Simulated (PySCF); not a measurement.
Correlation energy of Cm⁶¹⁺ (curium, charge +61)

Starting occupation: [Ar] 3d10 4s2 4p5, 4p1/2 with m_j = -1/2, +1/2, 4p3/2 with m_j = -1/2, +1/2, +3/2. All numbers are calculated (PySCF 2.14, X2C-1e with screened-nucleus spin-orbit coupling, Gaussian nucleus, in an uncontracted even-tempered set (16 s from 11 bohr⁻², ratio 2.8; 14 p from 14 bohr⁻², ratio 2.8; 8 d from 25 bohr⁻², ratio 2.8; 4 f from 62 bohr⁻², ratio 3)). Frozen: [Ne]; 25 electrons correlated; the 78 highest virtual spinors left out.

MP2 pair energies summed by pair of shells (mhartree):

```tsv
pair	energy	share (%)
3d3/2-3d5/2	-184.60	17.0
3d5/2-3d5/2	-131.33	12.1
4p1/2-4p3/2	-64.27	5.9
3d3/2-3d3/2	-57.00	5.3
3d5/2-3p3/2	-56.35	5.2
3d5/2-4p3/2	-54.40	5.0
4p3/2-4p3/2	-49.92	4.6
3d5/2-4p1/2	-46.69	4.3
3d3/2-3p3/2	-38.84	3.6
3d3/2-4p3/2	-34.82	3.2
3d3/2-4p1/2	-29.51	2.7
4p3/2-4s1/2	-28.59	2.6
3d5/2-4s1/2	-26.79	2.5
3d5/2-3p1/2	-23.63	2.2
4p1/2-4p1/2	-21.88	2.0
3d5/2-3s1/2	-21.67	2.0
3p3/2-3p3/2	-21.60	2.0
3p1/2-3p3/2	-20.39	1.9
3d3/2-4s1/2	-16.90	1.6
3p3/2-4p3/2	-16.78	1.5
3d3/2-3p1/2	-15.87	1.5
3p3/2-4p1/2	-15.68	1.4
4p1/2-4s1/2	-15.02	1.4
3d3/2-3s1/2	-14.99	1.4
3p3/2-4s1/2	-13.83	1.3
3p3/2-3s1/2	-11.10	1.0
4s1/2-4s1/2	-9.05	0.8
3p1/2-4p3/2	-6.21	0.6
3p1/2-3s1/2	-6.18	0.6
3p1/2-3p1/2	-5.46	0.5
```

Total MP2 correlation energy: -1084.0 mhartree.

At this charge the one-electron X2C treatment keeps the bare 1/r₁₂, with no two-electron picture change or Breit term. The effect here is smaller than on the frozen 1s shell.
